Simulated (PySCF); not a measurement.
Al(Me)(OH)(PH2) (CH6AlOP), SMILES [Al]([PH2])([OH])[CH3]. Atoms are numbered in the order given.

```xyz
10

Al     0.2890    -0.2321     0.2922
C      2.1458    -0.5002    -0.2346
H      2.2220    -1.3102    -0.9815
H      2.7700    -0.7830     0.6284
H      2.5787     0.4022    -0.6981
O     -0.1844    -0.8618     1.8100
H     -1.0594    -0.8308     2.2061
P     -1.2353     0.9987    -1.0024
H     -2.3186     0.0916    -0.7752
H     -0.8194     0.3638    -2.2155
```

Coordinates come from a B3LYP-D3(BJ)/def2-SVP optimisation. The structure was generated by enumeration; whether it is a known compound was not checked. One conformer was computed; it need not be the lowest.

Two levels are set side by side: PBE/pcSseg-1 (PySCF) and KT2/pcSseg-1 (PySCF). GIAO shifts against H2O (¹⁷O), PH3 (³¹P), TMS (¹H), TMS (¹³C) at the same level; non-relativistic, no solvent, atoms listed together averaged. Differences are taken from unrounded values.

```csv
quantity,KT2
δ(¹³C) of C2 (ppm),-5.9
δ(¹⁷O) of O6 (ppm),104.8
δ(¹H) of H7 (ppm),3.56
δ(³¹P) of P8 (ppm),-27.9
"δ(¹H) of H9, H10 (ppm)",1.22
```

Problem. What does PBE give, and how far is it from KT2? (The exact figures need the calculation; the answer reports its results.)

Solution. 
```tsv
quantity	PBE	PBE minus KT2
δ(¹³C) of C2 (ppm)	-6.8	-0.9
δ(¹⁷O) of O6 (ppm)	106.3	1.5
δ(¹H) of H7 (ppm)	3.52	-0.03
δ(³¹P) of P8 (ppm)	-31.8	-3.9
δ(¹H) of H9, H10 (ppm)	1.20	-0.02
```

Rough cost on one machine, each run with all the roots and properties that it gave: KT2 against PBE within a factor of 2.
